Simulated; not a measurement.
Trial structure: H5Si2 (intended: SMILES [SiH2][SiH3]), all coordinates scaled by 0.88.

```xyz
7

Si     1.1411    -0.1108     0.2362
Si    -0.8380     0.0707     0.0164
H      1.9244     0.8380    -0.1617
H      1.7477    -1.2061    -0.0665
H     -1.4364    -0.3063     1.1001
H     -1.1426     1.3089    -0.1827
H     -1.3962    -0.5944    -0.9418
```
Charge 0, spin multiplicity 2.

### Question
Does this structure survive relaxation with PBE-D3(BJ)/def2-TZVP, unrestricted, and what comes out?

### Answer
After 11 energy evaluations the energy has fallen by 329.7 kJ/mol and the intended bonds are there. The end point (Cs): minimum.

Final geometry:
Distances (Å): Si1–Si2 2.331, Si1–H3 1.498, Si1–H4 1.498, Si2–H5 1.496, Si2–H6 1.496, Si2–H7 1.500; angles (°): Si2–Si1–H3 114.5, Si2–Si1–H4 114.5, H3–Si1–H4 109.8, Si1–Si2–H5 109.1, Si1–Si2–H6 109.0, Si1–Si2–H7 112.9, H5–Si2–H6 109.0, H5–Si2–H7 108.4, H6–Si2–H7 108.4.

At the end point <S²> = 0.75. Bonds are judged by distance (1.2 times the sum of covalent radii, 1.32 for bridging hydrogen, 1.5 where pieces are held stiffly; atoms across a flat four-ring of two O, N, S or halogen bridges, and doubly bridged s-block atoms, are not joined).
